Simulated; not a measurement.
Gas-phase electronic energies from the program, PBE0-D4/def2-TZVP geometries. CCSD(T)/CBS is the MP2 limit (def2-TZVPP, def2-QZVPP) plus CCSD(T) − MP2 in def2-TZVPP, frozen cores. This one scheme is used for every species. Functionals use def2-TZVPP. One conformer a species, not always the lowest.

`CC(C)(C)C(=O)O` + `O[Si]O` → `CC(C)(C)O[Si]O` + `O=CO`  (substitution at a C–C bond)

`CC(C)(C)C(=O)O`:

```xyz
17

C    -0.298   -0.838    1.241
C    -0.065    0.100    0.053
C    -1.161    1.154   -0.008
C     1.307    0.768    0.181
C    -0.094   -0.716   -1.226
O    -0.855   -0.563   -2.143
O     0.854   -1.673   -1.244
H    -0.295   -0.257    2.167
H    -1.265   -1.341    1.163
H     0.482   -1.597    1.307
H    -1.017    1.824   -0.857
H    -1.149    1.748    0.909
H    -2.145    0.696   -0.112
H     1.333    1.371    1.091
H     2.106    0.028    0.234
H     1.504    1.429   -0.666
H     0.757   -2.134   -2.088
```

`O[Si]O`:

```xyz
5

O    -0.645    0.998   -0.883
Si    0.684    0.048   -0.717
O     0.314   -0.685    0.729
H    -1.312    0.955   -0.188
H     0.960   -1.314    1.060
```

`CC(C)(C)O[Si]O`:

Z-matrix (Å, degrees):
```
C
C 1 1.522
H 1 1.093 2 111.2
H 1 1.092 2 109.9 3 119.7
H 1 1.093 2 111.2 3 -120.6
C 2 1.521 1 110.4 3 178.9
C 2 1.521 1 110.4 3 -58.4
O 2 1.429 1 111.6 3 60.3
H 6 1.092 2 110.7 1 61.6
H 6 1.092 2 110.4 1 -58.5
H 6 1.092 2 110.2 1 -178.2
H 7 1.092 2 110.2 1 178.2
H 7 1.092 2 110.7 1 -61.6
H 7 1.092 2 110.4 1 58.5
Si 8 1.653 2 132.0 1 0.0
O 15 1.648 8 98.9 2 -180.0
H 16 0.964 15 116.4 8 -0.0
```

`O=CO`:

```xyz
5

O    -1.092   -0.744    0.197
C    -0.208    0.043    0.359
O     0.763    0.300   -0.520
H    -0.072    0.665    1.255
H     0.609   -0.265   -1.292
```

```json
{"species": "`CC(C)(C)C(=O)O`", "BLYP-D4 energy (Eh)": "-347.06548"}
{"species": "`O[Si]O`", "BLYP-D4 energy (Eh)": "-441.28206"}
{"species": "`CC(C)(C)O[Si]O`", "BLYP-D4 energy (Eh)": "-598.50930"}
{"species": "`O=CO`", "BLYP-D4 energy (Eh)": "-189.82202"}
```

Work out ΔE.

ΔE = (-598.50930) + (-189.82202) − (-347.06548) − (-441.28206) = 0.01622 Eh = +42.6 kJ/mol. CCSD(T)/CBS gives +59.6 kJ/mol.

Largest T1 diagnostic among the species: 0.016.

From r2SCAN to r2SCAN0 (25 % exact exchange), in def2-TZVPP and without D4, ΔE moves by +3.9 kJ/mol. Leaving LDA and LC-ωPBE aside and taking each functional with its dispersion term where it has one, the values, not all of them listed here, spread over 18.1 kJ/mol, from BLYP-D4 to PBE-QIDH. LDA lies +4.4 kJ/mol from PBE without D4.

Wall times of runs on species here (5 to 17 atoms): BLYP-D4/def2-TZVPP single point (4 runs), 0.55 to 11 s each on 2 threads, plus one NVIDIA H100 GPU for 2 of the runs; PBE0-D4/def2-TZVPP single point (4 runs), 0.6 to 13 s each on 2 threads, plus one NVIDIA H100 GPU for 2 of the runs; CCSD(T)/def2-TZVPP single point (4 runs), 3.7 to 19 s each on 2 threads, plus one NVIDIA H100 GPU for 2 of the runs; MP2/def2-QZVPP single point (2 runs), 11 to 19 s each on one NVIDIA H100 GPU, with 2 threads; PBE0-D4/def2-TZVP vibrational analysis (2 runs), 16 to 51 s each on 2 threads; CCSD(T)/def2-QZVPP single point (2 runs), 2.1 to 8 min each on 2 threads. They ran on AMD EPYC or AMD EPYC 7R13 (where recorded). Some hosts and some GPUs were shared, so the times are rough. The program was a development build.
